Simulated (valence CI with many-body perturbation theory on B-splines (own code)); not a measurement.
Pa59+: key properties

Level of theory: relativistic CI+MBPT: four valence electrons over a frozen Dirac-Fock core [Ar] 3d10, a basis of 11 s, 11 p, 9 d, 7 f, 5 g, 2 h, 1 i functions for each j, with the one-electron correlation potential Σ1, the two-electron term Σ2, the three-electron term Σ3, Breit, model QED; selected CI, second order for the rest (own B-spline code, finite nucleus).

No measured spectrum was set against this ion. As an estimate, large intervals hold to a few tenths of a per cent, small ones and those within an open d or f shell to about a per cent.

Levels are named by their leading jj configuration (3d3/2^4 stands for four electrons in 3d with j = 3/2), which in mixed levels can hold well under half, so a name can repeat and another be missing.

Rates and lifetimes use the calculated energies. Strong lines usually hold to 10 to 20 %, long lifetimes can be off by a factor of two.

Problem. What is the ground level?

Solution. (4s^2 4p1/2^2) J=0, composition 68 % 4s2 4p2 3P + 32 % 4s2 4p2 1S.

Problem. How well does LS coupling describe the low levels?

Solution. Among the lowest 20 levels the leading LS term, summed over configurations, holds 59 % on average. For single configurations the figures are 58 % in LS and 97 % in jj coupling. Terms mix most in the J = 2 level at 53.489 Ry, where the leading one holds 27 %.

Problem. Name the longest-lived excited levels whose lifetime is computed, and their main decay.

Solution. (4s^2 4p1/2 4p3/2) J=2 at 21.549 Ry lives 81.1 ns, mostly by E2 to (4s^2 4p1/2^2) J=0; (4s^2 4p1/2 4p3/2) J=1 at 21.132 Ry lives 6.91 ns, mostly by M1 to (4s^2 4p1/2^2) J=0; (4s^2 4p3/2 4d5/2) J=4 at 63.023 Ry lives 4.00 ns, mostly by M1 to (4s^2 4p1/2 4d5/2) J=3.

Problem. Where does the other parity begin?

Solution. At (4s 4p1/2^2 4p3/2) J=2, 31.697 Ry.

Problem. What are the static dipole polarisabilities of the lowest levels?

Solution. (4s^2 4p1/2^2) J=0 0.00845 bohr³, of which the core gives 0.000737.

Problem. What is the ionisation energy?

Solution. 4078.9 eV; NIST lists 4077 ± 7 eV (theoretical).

Time and hardware: the run behind this took 3 min of wall time on one thread of Intel Xeon Platinum 8559C (Emerald Rapids). The host was shared, so the time is rough.
